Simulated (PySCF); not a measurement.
# La(CN)3: from a saddle point downhill

PySCF 2.14.0, RKS PBE0, La def2-SVP with ECP46, C def2-SVP, N def2-SVP; non-relativistic Hamiltonian with scalar-relativistic core potentials where named; density fitting; no spin-orbit coupling. Relaxed within the symmetry of its start, the geometry (D3h) is

```xyz
7

La    0.0000    0.0000    0.0000
C     2.4904    0.0000    0.0000
N     3.6576    0.0000    0.0000
C    -1.2452    2.1567    0.0000
N    -1.8288    3.1675    0.0000
C    -1.2452   -2.1567    0.0000
N    -1.8288   -3.1675    0.0000
```

and its lowest harmonic modes are -42, 48, 48, 81, 108, 108 cm⁻¹ (negative: unstable). It was moved along the lowest mode and relaxed again, within the group C3v that the move left.

**Question.** Where does it end, and how much lower?

**Answer.** In C3v, 0.020 eV lower, after 12 steps:
```xyz
7

La    0.0000    0.0000   -0.3508
C     2.4227    0.0000    0.1869
N     3.5812    0.0000    0.3292
C    -1.2114    2.0982    0.1869
N    -1.7906    3.1014    0.3292
C    -1.2114   -2.0982    0.1869
N    -1.7906   -3.1014    0.3292
```

**Question.** How do the contacts change?

**Answer.** 
```json
{"contact": "La1–C2 (CN)", "saddle (Å)": "2.490", "end (Å)": "2.482"}
{"contact": "La1–C4 (CN)", "saddle (Å)": "2.490", "end (Å)": "2.482"}
{"contact": "La1–C6 (CN)", "saddle (Å)": "2.490", "end (Å)": "2.482"}
```


**Question.** Is the end a minimum?

**Answer.** Yes; lowest modes 37, 48, 48, 116, 116, 128 cm⁻¹.

State: singlet.

Run times: 4 timed runs behind this (inputs of 7 atoms) took 81 s to 3.7 min of wall time each, on 2 threads of Intel Xeon at 2.5 GHz (Skylake/Cascade Lake). The hosts were shared, so the times are rough.
